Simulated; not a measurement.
CNO, charge -1, singlet, at a GFN2-xTB geometry (a state made from the parent by changing its charge) (a gas-phase anion, which may not be bound at this level); the program with B3LYP5/def2-SV(P).

Input for the program:
Input:
```yaml
crystal:
  periodic: [false, false, false]
  atoms:
    - {symbol: N, position_ang: [-0.00000000, -0.00000000, -1.24096110]}
    - {symbol: C, position_ang: [-0.00000000, -0.00000000, -0.07274307]}
    - {symbol: O, position_ang: [0.00000000, 0.00000000, 1.14039827]}
basis:
  gaussian:
    orbitals: def2-SV_P_.json
hamiltonian:
  xc: b3lyp5
total_charge: -1
```
The basis file holds def2-SV(P) in the JSON format of the Basis Set Exchange.

It wrote (shortened):

```
Functional definition: B3LYP5
416 factors; integrals over basis functions are off by at most 1.1e-3 eV
mean field evaluation 1: about -4565.7316 eV, gradient 3.8e1 eV
mean field evaluation 2: about -4550.9884 eV, gradient 9.0e1 eV
mean field evaluation 4: about -4568.6705 eV, gradient 4.7e0 eV
mean field evaluation 8: about -4568.7079 eV, gradient 8.8e-3 eV
mean field -4568.70791609 eV, -167.8969191347 hartree, gradient 7.5e-5 eV, S^2 0.000000; 0 other end points of the search recorded, 0 dependent functions left out
reference -4568.70804305 eV, -167.8969238005 hartree; 11, 11 occupied and 31, 31 virtual orbitals, 416 factors
Total energy: -4568.70804305 eV, -167.8969238005 hartree
```
